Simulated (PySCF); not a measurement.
**Successive ionisation energies of polonium**

Calculated with PySCF 2.14, two-component X2C-1e (Gaussian nucleus, no Breit or QED terms), each ion in its own even-tempered basis; GMP2 freezes the deep shells of the larger ions and drops the highest virtual spinors; eV.

```json
{"ion": "Po³⁸⁺", "configuration": "[Kr] 4d10", "GHF (spin-free)": "1877.3", "GHF (screened spin-orbit)": "1863.0", "GMP2 (screened spin-orbit)": "1863.4", "NIST": "1865 ± 4", "kind": "theoretical"}
{"ion": "Po³⁹⁺", "configuration": "[Kr] 4d9", "GHF (spin-free)": "1935.2", "GHF (screened spin-orbit)": "1922.0", "GMP2 (screened spin-orbit)": "1922.4", "NIST": "1923 ± 4", "kind": "theoretical"}
{"ion": "Po⁴⁰⁺", "configuration": "[Kr] 4d8", "GHF (spin-free)": "1997.7", "GHF (screened spin-orbit)": "1984.6", "GMP2 (screened spin-orbit)": "1984.9", "NIST": "1986 ± 4", "kind": "theoretical"}
{"ion": "Po⁴¹⁺", "configuration": "[Kr] 4d7", "GHF (spin-free)": "2060.8", "GHF (screened spin-orbit)": "2051.3", "GMP2 (screened spin-orbit)": "2051.2", "NIST": "2052 ± 4", "kind": "theoretical"}
{"ion": "Po⁴²⁺", "configuration": "[Kr] 4d6", "GHF (spin-free)": "2121.1", "GHF (screened spin-orbit)": "2115.3", "GMP2 (screened spin-orbit)": "2115.1", "NIST": "2115 ± 4", "kind": "theoretical"}
{"ion": "Po⁴³⁺", "configuration": "[Kr] 4d5", "GHF (spin-free)": "2203.8", "GHF (screened spin-orbit)": "2177.7", "GMP2 (screened spin-orbit)": "2177.5", "NIST": "2177 ± 4", "kind": "theoretical"}
{"ion": "Po⁴⁴⁺", "configuration": "[Kr] 4d4", "GHF (spin-free)": "2265.0", "GHF (screened spin-orbit)": "2282.2", "GMP2 (screened spin-orbit)": "2282.7", "NIST": "2281 ± 4", "kind": "theoretical"}
{"ion": "Po⁴⁵⁺", "configuration": "[Kr] 4d3", "GHF (spin-free)": "2330.3", "GHF (screened spin-orbit)": "2346.3", "GMP2 (screened spin-orbit)": "2346.8", "NIST": "2345 ± 4", "kind": "theoretical"}
{"ion": "Po⁴⁶⁺", "configuration": "[Kr] 4d2", "GHF (spin-free)": "2396.3", "GHF (screened spin-orbit)": "2416.6", "GMP2 (screened spin-orbit)": "2416.6", "NIST": "2414 ± 4", "kind": "theoretical"}
{"ion": "Po⁴⁷⁺", "configuration": "[Kr] 4d1", "GHF (spin-free)": "2458.8", "GHF (screened spin-orbit)": "2481.5", "GMP2 (screened spin-orbit)": "2481.5", "NIST": "2480 ± 4", "kind": "theoretical"}
{"ion": "Po⁴⁸⁺", "configuration": "[Kr]", "GHF (spin-free)": "2785.2", "GHF (screened spin-orbit)": "2732.4", "GMP2 (screened spin-orbit)": "2733.8", "NIST": "2740 ± 4", "kind": "theoretical"}
{"ion": "Po⁴⁹⁺", "configuration": "[Ar] 3d10 4s2 4p5", "GHF (spin-free)": "2847.4", "GHF (screened spin-orbit)": "2796.4", "GMP2 (screened spin-orbit)": "2797.9", "NIST": "2803 ± 4", "kind": "theoretical"}
```
